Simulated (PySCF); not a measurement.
Spin-rotation constants: `InChI=1S/C6H14N2/c1-4-6-7-8(3)5-2/h4,7H,1,5-6H2,2-3H3`

Geometry (Å), atoms numbered from 1 in this order:
```xyz
22

C     3.4016   -1.6242    1.1422
C     2.2817   -1.6383    0.4454
C     1.4672   -0.4270    0.1205
N     0.0718   -0.6489    0.4597
N    -0.7440    0.4677    0.1584
C    -1.7960    0.5642    1.1501
C    -1.2499    0.4573   -1.2066
C    -1.8104    1.8121   -1.6198
H     3.9670   -2.5209    1.3311
H     3.8036   -0.7113    1.5487
H     1.8977   -2.5695    0.0474
H     1.8054    0.4349    0.6999
H     1.6087   -0.1900   -0.9515
H    -0.2750   -1.5053    0.0173
H    -2.2611    1.5449    1.0844
H    -2.5684   -0.2103    1.0264
H    -1.3403    0.4525    2.1306
H    -0.4089    0.2158   -1.8640
H    -2.0231   -0.3239   -1.3415
H    -2.0011    1.8193   -2.6906
H    -1.0932    2.5935   -1.3838
H    -2.7436    2.0268   -1.1066
```

Computed, not measured: GIAO LDA/6-31G* magnetisability, rotational g tensor and spin-rotation constants, non-relativistic, gas phase in PySCF 2.14.0. Geometry: GFN2-xTB.

Q: Give the nuclear spin-rotation constants along the inertial axes (H = +C I·J) beside the isotropic shieldings.

A: Rotational constants 4.7537, 0.8640, 0.7865 GHz. A star marks the isotopologue with that one atom substituted, in its own axes.
| atom | isotope | Caa (kHz) | Cbb (kHz) | Ccc (kHz) | mean (kHz) | σ (ppm) |
| --- | --- | --- | --- | --- | --- | --- |
| N4 | 14N | 0.295 | 0.078 | 0.059 | 0.144 | 153.3 |
| N5 | 14N | 0.215 | 0.071 | 0.056 | 0.114 | 174.8 |
| H9 | 1H | 0.218 | -0.100 | -0.050 | 0.023 | 26.7 |
| H10 | 1H | -0.477 | -0.102 | 0.071 | -0.170 | 26.5 |
| H11 | 1H | -0.480 | -0.101 | 0.077 | -0.168 | 25.9 |
| H12 | 1H | -0.466 | -0.095 | 0.040 | -0.174 | 28.2 |
| H13 | 1H | -0.387 | 0.033 | -0.082 | -0.145 | 27.7 |
| H14 | 1H | -0.625 | -0.114 | 0.034 | -0.235 | 30.6 |
| H15 | 1H | -0.042 | -0.095 | -0.043 | -0.060 | 29.0 |
| H16 | 1H | -0.504 | -0.085 | 0.013 | -0.192 | 29.9 |
| H17 | 1H | -0.192 | -0.028 | -0.076 | -0.099 | 28.9 |
| H18 | 1H | -0.233 | -0.003 | -0.089 | -0.109 | 28.6 |
| H19 | 1H | -0.485 | -0.085 | 0.011 | -0.186 | 29.8 |
| H20 | 1H | -0.424 | -0.016 | -0.078 | -0.173 | 30.8 |
| H21 | 1H | -0.500 | -0.097 | 0.009 | -0.196 | 30.8 |
| H22 | 1H | -0.223 | -0.034 | -0.093 | -0.117 | 30.8 |
| C1 | 13C* | 1.513 | 0.113 | 0.293 | 0.639 | 80.8 |
| C2 | 13C* | 1.662 | 0.114 | 0.333 | 0.703 | 63.4 |
| C3 | 13C* | 0.859 | 0.178 | 0.146 | 0.394 | 136.5 |
| C6 | 13C* | 0.870 | 0.119 | 0.152 | 0.380 | 148.4 |
| C7 | 13C* | 0.981 | 0.150 | 0.131 | 0.421 | 141.7 |
| C8 | 13C* | 0.593 | 0.117 | 0.091 | 0.267 | 179.2 |

For the geometry as given, no vibrational averaging.

Time and hardware: the PySCF run behind this (22 atoms in its input) took 28 s of wall time on one thread of Arm Neoverse V1, with a peak memory of 0.52 GiB. The host was shared, so the time is rough.
